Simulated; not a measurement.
Th LXXXVI, 5 electrons, occupied as [He] 2s2 2p1.

Calculated with a radial shooting solver on a logarithmic mesh with Libxc functionals: Dirac Kohn-Sham, BLYP, spin-unpolarised, spherical densities, point nucleus; open shells fill j = l - 1/2 first.

Energy parts (eV):
total: -341579.74
kinetic: 459091.65
electron-nucleus: -807657.73
Hartree: 9931.14
exchange-correlation: -2944.79

Orbitals (lengths in bohr, moments of r in powers of bohr; <r^-3> diverges for s and p1/2; r(max) is where P^2 peaks; r(90%) holds 90 % of the orbital's charge):
| orbital | occ. | eigenvalue (eV) | r(max) | <r> | r(90%) | <r^-3> |
|---|---|---|---|---|---|---|
| 1s1/2 | 2 | -121139.6 | 0.008423 | 0.01404 | 0.0259 | - |
| 2s1/2 | 2 | -30180.73 | 0.04913 | 0.05650 | 0.0889 | - |
| 2p1/2 | 1 | -29808.94 | 0.03500 | 0.04558 | 0.0766 | - |
| 2p3/2 | 0 | -26054.75 | 0.04326 | 0.05482 | 0.0885 | 35900 |
| 3s1/2 | 0 | -12811.29 | 0.1304 | 0.1365 | 0.201 | - |
| 3p1/2 | 0 | -12678.33 | 0.1189 | 0.1258 | 0.190 | - |
| 3p3/2 | 0 | -11609.41 | 0.1332 | 0.1400 | 0.209 | 11090 |

The highest occupied level is 2p1/2 at -29809 eV. For comparison, the ionisation energy in NIST's Atomic Spectra Database is 29970 eV (theoretical). In exact Kohn-Sham theory the highest level is minus the ionisation energy, but local and semilocal functionals leave it too shallow, through self-interaction and a potential that decays too fast; potentials with the right tail come closer. Summed over all electrons, <r^2> = 0.01084 bohr^2, which gives a Langevin (diamagnetic) susceptibility term of -0.00859 x 10^-6 cm^3/mol. The density falls to 0.001 e/bohr^3 at r = 0.24 bohr.

Beside tabulated values, note that spin-unpolarised runs miss the spin-polarisation part of the exchange energy of open shells.

Time and hardware: the calculation behind this took 0.03 s on one thread (processor not recorded).
